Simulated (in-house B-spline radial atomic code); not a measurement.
Orbital energies and mean radii along the 78-electron series, configuration [Xe] 4f14 5d10. The effective charge is n√(-2ε), a non-relativistic measure. Computed with a radial B-spline atomic code at the basis-set limit: Dirac-Hartree-Fock, average of the configuration, finite nuclei.

```csv
ion,Z,energy of 4f7/2 (Eh),mean radius of 4f7/2 (bohr),energy of 4f5/2 (Eh),mean radius of 4f5/2 (bohr),effective charge of 4f7/2
U14+,92,-23.125,0.35549,-23.539,0.35026,27.203
Np15+,93,?,?,?,?,?
Pu16+,94,-27.126,0.34105,-27.6,0.33588,29.463
Am17+,95,?,?,?,?,?
Cm18+,96,-31.388,0.32782,-31.929,0.3227,31.693
```

Fill in the row of Np15+.

energy of 4f7/2 (Eh): -25.093; mean radius of 4f7/2 (bohr): 0.34811; energy of 4f5/2 (Eh): -25.536; mean radius of 4f5/2 (bohr): 0.34291; effective charge of 4f7/2: 28.337.

Fill in the row of Am17+.

energy of 4f7/2 (Eh): -29.225; mean radius of 4f7/2 (bohr): 0.33429; energy of 4f5/2 (Eh): -29.732; mean radius of 4f5/2 (bohr): 0.32915; effective charge of 4f7/2: 30.581.

How does the screening of 4f7/2 change?

Z less the effective charge goes from 64.80 at Z = 92 to 64.31 at Z = 96; as the effective charge is taken from the energy by the non-relativistic formula, relativistic binding enters this too.

Timing: 5 timed runs behind this took 1.1 to 1.8 s of wall time each (median 1.2 s), on one thread (processor not recorded).
